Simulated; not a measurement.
Results of a calculation; reference values are marked as such.
All-electron atom: Sr32+ in [He] 2s2 2p2. Code: a radial shooting solver on a logarithmic mesh with Libxc functionals. Model: non-relativistic Kohn-Sham, BLYP, spin-polarised, spherical densities, point nucleus; open shells are filled with parallel spins first (spin-orbit coupling, left out, can overturn this in heavy ions); relativity is left out, which matters for an element this heavy.

Local quantities along the radius. ELF = 1/(1 + alpha^2) is the electron localisation function; alpha = (tau - tau_W)/tau_unif compares the Pauli kinetic energy density with that of the uniform gas (summed over spins); r v_xc is r times the local exchange-correlation potential of spin up (hartree bohr).

| r (bohr) | ELF | alpha | r v_xc |
|---|---|---|---|
| 0.001936 | 1.000 | 0.006122 | -0.1002 |
| 0.002346 | 1.000 | 0.006386 | -0.1124 |
| 0.002842 | 1.000 | 0.006723 | -0.1269 |
| 0.003444 | 1.000 | 0.007157 | -0.1439 |
| 0.004173 | 1.000 | 0.007723 | -0.1638 |
| 0.005056 | 1.000 | 0.008474 | -0.1869 |
| 0.006176 | 1.000 | 0.009538 | -0.2146 |
| 0.007483 | 1.000 | 0.01096 | -0.2448 |
| 0.009067 | 1.000 | 0.01299 | -0.2785 |
| 0.01099 | 1.000 | 0.01599 | -0.3152 |
| 0.01331 | 1.000 | 0.02062 | -0.3543 |
| 0.01613 | 0.999 | 0.02812 | -0.3944 |
| 0.01954 | 0.998 | 0.04105 | -0.4335 |
| 0.02368 | 0.996 | 0.06502 | -0.4689 |
| 0.02869 | 0.987 | 0.1131 | -0.4977 |
| 0.03477 | 0.955 | 0.2176 | -0.5171 |
| 0.04212 | 0.827 | 0.4568 | -0.5266 |
| 0.05104 | 0.512 | 0.9761 | -0.5289 |
| 0.06185 | 0.241 | 1.775 | -0.5317 |
| 0.07494 | 0.184 | 2.108 | -0.5615 |
| 0.0908 | 0.321 | 1.455 | -0.6442 |
| 0.11 | 0.633 | 0.7620 | -0.7318 |
| 0.1344 | 0.838 | 0.4390 | -0.7833 |
| 0.1628 | 0.898 | 0.3376 | -0.7802 |
| 0.1973 | 0.900 | 0.3337 | -0.7201 |
| 0.239 | 0.853 | 0.4155 | -0.6118 |
| 0.2896 | 0.698 | 0.6571 | -0.4851 |
| 0.3509 | 0.351 | 1.361 | -0.3770 |
| 0.4252 | 0.063 | 3.856 | -0.3799 |
| 0.5152 | 0.004 | 15.72 | -1.185 |

On this mesh the ELF has minima near r = 0.075 bohr, which separate the shells, and maxima near 0.18 (0.90).

Cost: the run behind this needed 0.05 s on one thread (processor not recorded).
